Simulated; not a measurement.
System: SnH₂F₂, charge 0, singlet. SnH2F2 (SMILES [F][SnH2][F]).
B3LYP-D3(BJ)/def2-TZVP minimum from the program:
```
Sn
F 1 1.9230
F 1 1.9230 2 103.40
H 1 1.6964 2 106.91 3 112.64
H 1 1.6964 4 124.01 2 -124.89
```

Total energies in hartree. Radicals and triplets start from unrestricted determinants; spin-orbit coupling is neglected. Correlated methods leave the cores frozen (noble-gas shells, and filled d and f shells in the p block). Past Kr the def2 sets carry scalar-relativistic core potentials. Where a partner has so few electrons that a lower coupled-cluster level is exact, that level stands in. Spin-orbit terms, left out, reach several kcal/mol for Br and I, and more for heavier atoms.

```csv
species,HF/def2-TZVPP,CCSD(T)/def2-TZVPP,HF/def2-QZVPP,CCSD(T)/def2-QZVPP,CCSD(T)/def2-SVP,CCSDT(Q)/def2-SVP
1: SnH2F2 (SMILES [F][SnH2][F]),-413.53190,-414.18090,-413.54528,-414.25179,-413.74545,-413.74728
2: Sn (triplet),-213.33992,-213.39742,-213.34066,-213.40091,-213.38486,-213.38510
3: F (doublet),-99.41180,-99.62506,-99.41589,-99.65118,-99.43472,-99.43491
4: H (doublet),-0.49981,-0.49981,-0.49998,-0.49998,-0.49928,-0.49928
```

Task: Work out the atomisation energy (electronic, to ground-state atoms) in kcal/mol: take Hartree-Fock from def2-QZVPP, extrapolate the CCSD(T) correlation energy as X^-3 (X = 3, 4), and add CCSDT(Q) - CCSD(T) in def2-SVP. 1 hartree = 627.51 kcal/mol.

Result: 
Species 1: correlation (64·(-0.70651) - 27·(-0.64900))/37 = -0.74848; step -0.00183; E1 = -413.54528 + (-0.74848) + (-0.00183) = -414.29559
Species 2: correlation (64·(-0.06025) - 27·(-0.05750))/37 = -0.06226; step -0.00024; E2 = -213.34066 + (-0.06226) + (-0.00024) = -213.40316
Species 3: correlation (64·(-0.23529) - 27·(-0.21326))/37 = -0.25137; step -0.00019; E3 = -99.41589 + (-0.25137) + (-0.00019) = -99.66745
Species 4: correlation (64·(0.00000) - 27·(0.00000))/37 = 0.00000; step +0.00000; E4 = -0.49998 + (0.00000) + (+0.00000) = -0.49998
-1·E1 +1·E2 +2·E3 +2·E4 = 0.55757 hartree = 349.9 kcal/mol.
